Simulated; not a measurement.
Correlation energies from several functionals, in hartree. Species: K+ [Ar]; Cs4+ [Kr] 4d10 5s2 5p3; Xe [Xe]; Po+ [Hg] 6p3; Rh4+ [Kr] 4d5. Calculated with a radial shooting solver on a logarithmic mesh with Libxc functionals: non-relativistic Kohn-Sham, LDA (Slater exchange, Perdew-Wang correlation), spin-polarised, spherical densities, point nucleus. Every spin shell is full or empty, so the densities are truly spherical. Functionals are evaluated on that one density, not self-consistently.

| functional | K+ | Cs4+ | Xe | Po+ | Rh4+ |
|---|---|---|---|---|---|
| PW92 | -1.4704 | -5.0574 | -5.1782 | -8.6983 | -3.9652 |
| VWN5 | -1.4772 | -5.0798 | -5.2002 | -8.7338 | -3.9835 |
| PZ | -1.4679 | -5.0543 | -5.1789 | -8.7046 | -3.9565 |
| Wigner | -0.93948 | -2.6855 | -2.8817 | -4.4293 | -2.1127 |
| Chachiyo | -1.4444 | -4.9928 | -5.1109 | -8.6037 | -3.9077 |
| PBE | -0.72331 | -2.8079 | -2.9155 | -5.1294 | -2.1573 |
| LYP | -0.77212 | -2.6449 | -2.7462 | -4.5057 | -2.0688 |
| AM05 | -1.3372 | -4.7218 | -4.8285 | -8.2057 | -3.6885 |
| OP (B88) | -0.74882 | -2.5671 | -2.6667 | -4.4156 | -2.0070 |
| TPSS | -0.72769 | -2.8083 | -2.9174 | -5.1249 | -2.1590 |
| revTPSS | -0.74416 | -2.8386 | -2.9530 | -5.1677 | -2.1838 |
| SCAN | -0.70963 | -2.8076 | -2.9078 | -5.1609 | -2.1420 |
| r2SCAN | -0.71662 | -2.8255 | -2.9265 | -5.1792 | -2.1578 |
| B95 | -0.84874 | -3.4710 | -3.5537 | -6.3716 | -2.6365 |
| Tao-Mo | -0.66901 | -2.7171 | -2.8172 | -5.0151 | -2.0770 |

Run times: 5 timed runs behind this needed 0.2 to 0.43 s of wall time each (median 0.31 s), on one thread of Intel Xeon Platinum 8259CL. The hosts were shared, so the times are rough.
